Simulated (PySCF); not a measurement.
Species: In(NCMe)Me3, C5H12InN.
Bonds: In1–N2, In1–C8, In1–C12, In1–C16, N2–C3, C3–C4. Hydrogens: H5, H6, H7 on C4; H9, H10, H11 on C8; H13, H14, H15 on C12; H17, H18, H19 on C16.

Method: PySCF 2.14.0, PBE0-D3(BJ)/def2-SVP geometry optimisation, gas phase, def2 core potentials past Kr.

Problem. What internal coordinates does the optimisation give?

Solution. 
```
                    bond  length (Å)
                  In1–N2       2.487
In1–C8, In1–C12, In1–C16       2.183
                   N2–C3       1.153
                   C3–C4       1.449
     C4–H5, C4–H6, C4–H7       1.099
  C8–H9 and 8 like bonds       1.101
```

Bonds in one row agree within 0.01 Å and their mean is given. A selection of angles:
```
     angle  degrees
 N2–In1–C8     94.9
C8–In1–C12    119.3
 In1–N2–C3    179.1
  N2–C3–C4    179.8
  C3–C4–H5    109.9
  H5–C4–H6    109.0
 In1–C8–H9    110.4
In1–C8–H10    111.2
 H9–C8–H10    107.8
H10–C8–H11    108.6
```

All 3 C–In bonds measure 2.183 Å. In1 (indium bonded to 3 C and N) has angles from 94.9° to 119.4°.

Point group: near C3, missed by 0.16 Å at most; the miss may be what the optimiser left on a soft mode. Whether it is a minimum is left open (no frequencies).

Time: 4.8 min; peak memory 0.77 GiB. Hardware: an Arm Neoverse V2 with one thread, shared host. These figures are those of the optimisation.
